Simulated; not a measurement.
`C=N[SiH](N)[SiH3]` + silanol → disiloxane + `C=N[SiH2]N`  (cleavage of the Si–Si bond)

Calculated with an electronic-structure code (gas phase, PBE0-D4/def2-TZVP geometries, no zero-point term in ΔE). CCSD(T)/CBS is the MP2 limit (def2-TZVPP, def2-QZVPP) plus CCSD(T) − MP2 in def2-TZVPP, frozen cores. DFT in def2-TZVPP. B3LYP here is the variant with VWN-RPA as its local correlation; programs differ in this. Each species was taken in one conformer, which may not be the lowest.

```tsv
level	ΔE (kcal/mol)	difference from CCSD(T)/CBS
PBE-D4	-19.1	6.9
B3LYP-D4	-25.6	0.4
ωB97X-V	-25.3	0.7
ωB97M-V	-26.4	-0.4
B2PLYP	-27.3	-1.3
PBE	-19.6	6.4
B3LYP	-26.5	-0.5
HF/def2-TZVPP	-33.5	-7.5
MP2/def2-TZVPP	-27.6	-1.6
SCS-MP2/def2-TZVPP	-29.0	-3.0
CCSD/def2-TZVPP	-27.1	-1.1
HF/def2-QZVPP	-34.2	-8.2
MP2/def2-QZVPP	-27.8	-1.8
SCS-MP2/def2-QZVPP	-29.2	-3.2
MP2/CBS(def2)	-27.6	-1.6
CCSD/CBS(def2)	-27.1	-1.1
CCSD(T)/CBS	-26.0	0
```

Largest T1 diagnostic among the species: 0.013.

The D4 term adds +0.9 kcal/mol with B3LYP and +0.5 kcal/mol with PBE0; it sums over pairs of atoms, weighted by their polarisabilities, and B3LYP, whose exchange is more repulsive, gets the larger term. From PBE to PBE0 (25 % exact exchange), in def2-TZVPP and without D4, ΔE moves by −2.3 kcal/mol. In def2-TZVPP, CCSD(T) changes the Hartree–Fock value by +7.6 kcal/mol (the triples alone add +1.1 kcal/mol) and MP2 changes it by +6.0 kcal/mol.

CCSD(T)/CBS has its own doubt, a few kJ/mol and more with outer-core shells, so smaller differences from it don't rank the levels.

Wall times of runs on species here (6 to 13 atoms): PBE0-D4/def2-TZVPP single point (4 runs), 1 to 4.2 s each; B97M-V/def2-TZVPP single point (3 runs), 3.5 to 6 s each; MP2/def2-QZVPP single point (4 runs), 4.3 to 34 s each; PBE0-D4/def2-TZVP vibrational analysis (3 runs), 22 s to 2.3 min each. They ran on 2 to 4 threads of various Arm Neoverse and Intel Xeon processors (where recorded). Some hosts were shared, and the program was a development build.
